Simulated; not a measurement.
A set of 12 reactions (ligand exchange), with CCSD(T)/CBS values in kJ/mol:

```tsv
reaction	ΔE
`C[Si](F)(F)CO` + HCl → `C[Si](F)(F)Cl` + CH₃OH	-116.5
`N[SiH](F)OCF` + `N[SiH2]N` → `N[SiH2]N[SiH](N)F` + `OCF`	25.3
`OBOBF` + `N#CO` → `N#COBO` + `OBF`	-16.4
`C[O][Al]([CH3])[F]` + `[OH][GeH3]` → `[CH3][Al]([F])[O][GeH3]` + CH₃OH	-20.2
`[NH2][Ga]([NH2])[SH]` + `CNC` → `C[N](C)[Ga]([NH2])[NH2]` + H₂S	57.9
`CC(C)(C)[O][Ge][Cl]` + H–F → `CC(C)(C)[O][Ge][F]` + HCl	6.3
`CC(=O)O[SiH2]F` + CH₃OH → `CO[SiH2]OC(C)=O` + H–F	36.3
`O[Si]1(Cl)C=N1` + H–F → `O[Si]1(F)C=N1` + HCl	-38.9
`O[SiH2]S[SiH2]F` + CH₃OH → `CO[SiH2]S[SiH2]F` + H₂O	-0.9
`[CH3][Al]([CH3])[SnH3]` + `OB(O)S` → `[CH3][Al]([CH3])[S]B(O)O` + `[SnH4]`	-71.7
`BC(=C)[SiH2][SiH3]` + `C=C[NH][GeH3]` → `B[N]([GeH3])C=C` + `C=C[SiH2][SiH3]`	-126.2
`[SiH3]N[SiH](Cl)Cl` + NH₃ → `N[SiH](Cl)N[SiH3]` + HCl	32.5
```

Gas-phase electronic energies from the program, PBE0-D4/def2-TZVP geometries. CBS: MP2 limit from def2 TZ/QZ plus the TZ coupled-cluster correction, frozen cores. This one scheme is used for every species. DFT in def2-TZVPP. B3LYP here is the variant with VWN-RPA as its local correlation; programs differ in this. def2 core potentials past Kr. For Ga, Ge, Sn outer-core shells are correlated without core-valence functions, which leaves a few kJ/mol of doubt a bond. Scalar relativity is left out up to krypton. Each species was taken in one conformer, which may not be the lowest.

Q: Give the mean, mean absolute and largest difference (level minus CCSD(T)/CBS, kJ/mol) for: PBE0-D4, B3LYP-D4, ωB97X-V, ωB97M-V, B2PLYP, PBE, PBE0, B3LYP, HF/def2-TZVPP, CCSD/def2-TZVPP, HF/def2-QZVPP, SCS-MP2/def2-QZVPP, HF/CBS(def2), CCSD/CBS(def2). (Estimate.)

A: Computed: 
```tsv
level	mean	mean absolute	largest
PBE0-D4	2.6	3.8	9.5
B3LYP-D4	0.4	2.2	5.7
ωB97X-V	0.2	3.8	-11.6
ωB97M-V	0.1	3.3	-7.7
B2PLYP	0.8	4.0	-7.9
PBE	4.6	5.8	12.3
PBE0	4.0	4.3	14.5
B3LYP	2.9	6.2	10.9
HF/def2-TZVPP	2.0	10.0	-18.8
CCSD/def2-TZVPP	-1.2	2.6	-7.5
HF/def2-QZVPP	1.7	10.5	-20.3
SCS-MP2/def2-QZVPP	-0.6	2.2	-4.6
HF/CBS(def2)	1.7	10.6	-20.6
CCSD/CBS(def2)	0.4	1.7	-3.5
```

The largest T1 diagnostic in the set is 0.015, for `N#COBO` (customary mark 0.02).

CCSD(T)/CBS is a level of theory with its own doubt, and the functionals carry their triple-zeta basis error, so these figures describe this set and don't rank the functionals.

Wall-clock times of runs on species here (2 to 16 atoms): PBE0-D4/def2-TZVPP single point (40 runs), 0.15 to 24 s each on 2 to 4 threads, plus one NVIDIA H100 GPU for 8 of the runs; wB97X-V/def2-TZVPP single point (40 runs), 0.4 to 16 s each on 2 to 4 threads, plus one NVIDIA H100 GPU for 8 of the runs; MP2/def2-QZVPP single point (29 runs), 3.5 to 92 s each on 2 to 4 threads, plus one NVIDIA H100 GPU for 8 of the runs; PBE0-D4/def2-TZVP vibrational analysis (30 runs), 0.8 s to 4.9 min each on 2 to 4 threads, plus one NVIDIA H100 GPU for 3 of the runs. They ran on various AMD EPYC, Arm Neoverse and Intel Xeon processors (where recorded). Some hosts and some GPUs were shared with other jobs. The program was a development build.
